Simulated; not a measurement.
Fr I, configuration [Rn] 5f1 (not the ground configuration).

Method: scalar-relativistic Kohn-Sham, SCAN, spin-unpolarised, spherical densities, finite nucleus; meta-GGA in the generalised Kohn-Sham scheme; Fermi nuclear charge, rms radius 5.6951 fm; computed with a radial shooting solver on a logarithmic mesh with Libxc functionals.

Energy parts (eV):
| part | energy |
|---|---|
| total | -659931.17 |
| kinetic | 759170.66 |
| electron-nucleus | -1656783.39 |
| Hartree | 249364.49 |
| exchange-correlation | -11682.92 |

Orbitals (lengths in bohr, moments of r in powers of bohr; <r^-3> diverges for s and p1/2; r(90%) holds 90 % of the orbital's charge):
1s: occ. 2; eigenvalue (eV) -101427.4; r(90%) 0.0273; <1/r> 111.3
2s: occ. 2; eigenvalue (eV) -18591.98; r(90%) 0.0969; <1/r> 26.23
2p: occ. 6; eigenvalue (eV) -15718.17; r(90%) 0.0934; <r^-3> 37610; <1/r> 22.51
3s: occ. 2; eigenvalue (eV) -4603.751; r(90%) 0.235; <1/r> 9.710
3p: occ. 6; eigenvalue (eV) -3789.885; r(90%) 0.244; <r^-3> 8934; <1/r> 8.644
3d: occ. 10; eigenvalue (eV) -3019.358; r(90%) 0.230; <r^-3> 1038; <1/r> 8.060
4s: occ. 2; eigenvalue (eV) -1124.185; r(90%) 0.501; <1/r> 4.206
4p: occ. 6; eigenvalue (eV) -856.6779; r(90%) 0.542; <r^-3> 2272; <1/r> 3.751
4d: occ. 10; eigenvalue (eV) -565.2463; r(90%) 0.580; <r^-3> 237.9; <1/r> 3.382
4f: occ. 14; eigenvalue (eV) -250.1259; r(90%) 0.622; <r^-3> 51.05; <1/r> 3.018
5s: occ. 2; eigenvalue (eV) -228.7602; r(90%) 1.06; <1/r> 1.832
5p: occ. 6; eigenvalue (eV) -149.9699; r(90%) 1.21; <r^-3> 480.7; <1/r> 1.586
5d: occ. 10; eigenvalue (eV) -62.2482; r(90%) 1.52; <r^-3> 38.33; <1/r> 1.273
6s: occ. 2; eigenvalue (eV) -32.7771; r(90%) 2.55; <1/r> 0.7314
6p: occ. 6; eigenvalue (eV) -16.1993; r(90%) 3.25; <r^-3> 61.44; <1/r> 0.5726
5f: occ. 1; eigenvalue (eV) -0.3874; r(90%) 25.9; <r^-3> 0.0005827; <1/r> 0.06039

The highest occupied level is 5f at -0.387 eV. The electron density at the nucleus is 4.457e+06 e/bohr^3 (large components only). Summed over all electrons, <r^2> = 437.5 bohr^2, which gives a Langevin (diamagnetic) susceptibility term of -347 x 10^-6 cm^3/mol.

Cost: the run behind this took 0.22 s of wall time on one thread (processor not recorded).
